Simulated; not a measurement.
`C[Si](F)(F)F`. Total charge 0; spin multiplicity 1.

```tsv
atom	x (Å)	y (Å)	z (Å)
C1	-0.5145	-0.4831	0.6942
Si2	0.4354	0.4088	-0.5875
F3	0.9235	-0.5601	-1.7346
F4	-0.4257	1.5415	-1.2720
F5	1.7207	1.1019	0.0128
H6	-1.3985	-0.9524	0.2579
H7	0.0989	-1.2616	1.1522
H8	-0.8399	0.2049	1.4770
```

Question: List the harmonic frequencies (cm⁻¹, unscaled) at PBE0-D4/def2-TZVP. (Best estimate.)

Answer: The calculation gave: 137, 216, 216, 324, 324, 382, 700, 790, 790, 906, 987, 987, 1300, 1446, 1446, 3065, 3153, 3153.

Question: Is this a minimum?

Answer: Yes, all 18 modes are real.

Question: Give the ideal-gas thermochemistry at 298.15 K and 1 bar (rigid rotor, harmonic oscillator; point group C3v, symmetry number 3).

Answer: Zero-point energy 121.6 kJ/mol; H(298) − E = 140.1 kJ/mol; entropy 315.1 J/(mol·K), of which translation 166.3, rotation 100.4, vibration 48.4; G(298) − E = 46.1 kJ/mol.

Question: Rotational constants (cm⁻¹)?

Answer: 0.1341, 0.123, 0.123.

Wall times of runs on this molecule (8 atoms): PBE0-D4/def2-TZVP relaxation, 15 s; PBE0-D4/def2-TZVP vibrational analysis, 71 s. They ran on 2 threads (processor not recorded). The program was a development build.
